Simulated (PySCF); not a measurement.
Parent: `[cH:1]1[cH:2][cH:3][o:4][cH:5]1`, C4H4O.

Method: CAM-B3LYP/6-31G* geometry optimisation, gas phase in PySCF. One conformer each, not checked by frequencies here.

```
coordinate of the parent    value
                   C1–C2  1.433 Å
                   C2–C3  1.355 Å
                   C3–O4  1.356 Å
                   O4–C5  1.356 Å
                   C1–C5  1.354 Å
                C2–C1–C5   105.9°
                C1–C2–C3   106.0°
                C2–C3–O4   110.5°
                C3–O4–C5   106.9°
                C1–C5–O4   110.6°
```

Problem. How does the shared frame change in `[N:1]#[C:2][c:3]1[cH:4][cH:5][o:6][cH:7]1`, C5H3NO? Atoms pair as C1 = C3, C2 = C4, C3 = C5, O4 = O6, C5 = C7 (parent first).

Solution. 
```csv
parent,relative,value in the relative,change
C1–C2,C3–C4,1.438 Å,+0.005
C2–C3,C4–C5,1.351 Å,-0.004
C3–O4,C5–O6,1.360 Å,+0.004
O4–C5,O6–C7,1.343 Å,-0.013
C1–C5,C3–C7,1.363 Å,+0.009
C2–C1–C5,C4–C3–C7,106.1°,+0.2
C1–C2–C3,C3–C4–C5,105.6°,-0.4
C2–C3–O4,C4–C5–O6,110.6°,+0.1
C3–O4–C5,C5–O6–C7,107.5°,+0.6
C1–C5–O4,C3–C7–O6,110.2°,-0.4
```

Of the parent's bonds, O4–C5 changes most (-0.013 Å). Bonds of the relative outside the shared frame: N1≡C2 1.157, C2–C3 1.423 Å. Point group C2v → Cs.

Problem. How does the shared frame change in `[CH3:1][c:2]1[cH:3][cH:4][cH:5][o:6]1`, C5H6O? Atoms pair as C1 = C3, C2 = C4, C3 = C5, O4 = O6, C5 = C2 (parent first).

Solution. 
```
  parent  relative  value in the relative  change
   C1–C2     C3–C4                1.433 Å   0.000
   C2–C3     C4–C5                1.353 Å  -0.002
   C3–O4     C5–O6                1.359 Å  +0.003
   O4–C5     O6–C2                1.361 Å  +0.005
   C1–C5     C3–C2                1.357 Å  +0.003
C2–C1–C5  C4–C3–C2                 106.6°    +0.7
C1–C2–C3  C3–C4–C5                 105.9°    -0.1
C2–C3–O4  C4–C5–O6                 110.4°    -0.1
C3–O4–C5  C5–O6–C2                 107.4°    +0.5
C1–C5–O4  C3–C2–O6                 109.7°    -0.9
```

Of the parent's bonds, O4–C5 changes most (+0.005 Å). Bonds of the relative outside the shared frame: C1–C2 1.486 Å. Point group C2v → Cs.

Problem. How does the shared frame change in `[CH3:1][O:2][c:3]1[cH:4][cH:5][o:6][cH:7]1` with C1–O2–C3–C4 -179°, C5H6O2? Atoms pair as C1 = C3, C2 = C4, C3 = C5, O4 = O6, C5 = C7 (parent first).

Solution. 
```csv
parent,relative,value in the relative,change
C1–C2,C3–C4,1.432 Å,-0.001
C2–C3,C4–C5,1.354 Å,-0.001
C3–O4,C5–O6,1.351 Å,-0.005
O4–C5,O6–C7,1.366 Å,+0.010
C1–C5,C3–C7,1.361 Å,+0.007
C2–C1–C5,C4–C3–C7,106.9°,+1.0
C1–C2–C3,C3–C4–C5,105.4°,-0.6
C2–C3–O4,C4–C5–O6,111.2°,+0.7
C3–O4–C5,C5–O6–C7,107.2°,+0.3
C1–C5–O4,C3–C7–O6,109.3°,-1.3
```

Of the parent's bonds, O4–C5 changes most (+0.010 Å). Bonds of the relative outside the shared frame: C1–O2 1.411, O2–C3 1.351 Å. Point group C2v → Cs.

Problem. How does the shared frame change in `[Br:1][c:2]1[cH:3][cH:4][cH:5][o:6]1`, C4H3BrO? Atoms pair as C1 = C3, C2 = C4, C3 = C5, O4 = O6, C5 = C2 (parent first).

Solution. 
| parent | relative | value in the relative | change |
| --- | --- | --- | --- |
| C1–C2 | C3–C4 | 1.432 Å | -0.001 |
| C2–C3 | C4–C5 | 1.354 Å | -0.001 |
| C3–O4 | C5–O6 | 1.362 Å | +0.006 |
| O4–C5 | O6–C2 | 1.349 Å | -0.007 |
| C1–C5 | C3–C2 | 1.354 Å | 0.000 |
| C2–C1–C5 | C4–C3–C2 | 105.3° | -0.6 |
| C1–C2–C3 | C3–C4–C5 | 106.3° | +0.3 |
| C2–C3–O4 | C4–C5–O6 | 110.5° | 0.0 |
| C3–O4–C5 | C5–O6–C2 | 106.4° | -0.5 |
| C1–C5–O4 | C3–C2–O6 | 111.6° | +1.0 |

Of the parent's bonds, C3–O4 and O4–C5 change most and about equally (-0.007 to +0.006 Å). Bonds of the relative outside the shared frame: Br1–C2 1.864 Å. Point group C2v → Cs.

Problem. How does the shared frame change in `[OH:1][c:2]1[cH:3][cH:4][cH:5][o:6]1` with H–O1–C2–C3 179°, C4H4O2? Atoms pair as C1 = C3, C2 = C4, C3 = C5, O4 = O6, C5 = C2 (parent first).

Solution. 
| parent | relative | value in the relative | change |
| --- | --- | --- | --- |
| C1–C2 | C3–C4 | 1.437 Å | +0.004 |
| C2–C3 | C4–C5 | 1.350 Å | -0.005 |
| C3–O4 | C5–O6 | 1.377 Å | +0.021 |
| O4–C5 | O6–C2 | 1.347 Å | -0.009 |
| C1–C5 | C3–C2 | 1.354 Å | 0.000 |
| C2–C1–C5 | C4–C3–C2 | 105.0° | -0.9 |
| C1–C2–C3 | C3–C4–C5 | 107.0° | +1.0 |
| C2–C3–O4 | C4–C5–O6 | 109.7° | -0.8 |
| C3–O4–C5 | C5–O6–C2 | 106.5° | -0.4 |
| C1–C5–O4 | C3–C2–O6 | 111.7° | +1.1 |

Of the parent's bonds, C3–O4 changes most (+0.021 Å). Bonds of the relative outside the shared frame: O1–C2 1.341 Å. Point group C2v → Cs.

Cost: 6 timed runs behind this (CAM-B3LYP/6-31G* geometry optimisation; inputs of 9 to 13 atoms) took 9.7 to 82 s of wall time each (median 35 s), on one thread of various Arm Neoverse and Intel Xeon processors. The hosts were shared with other jobs, which can slow a run.
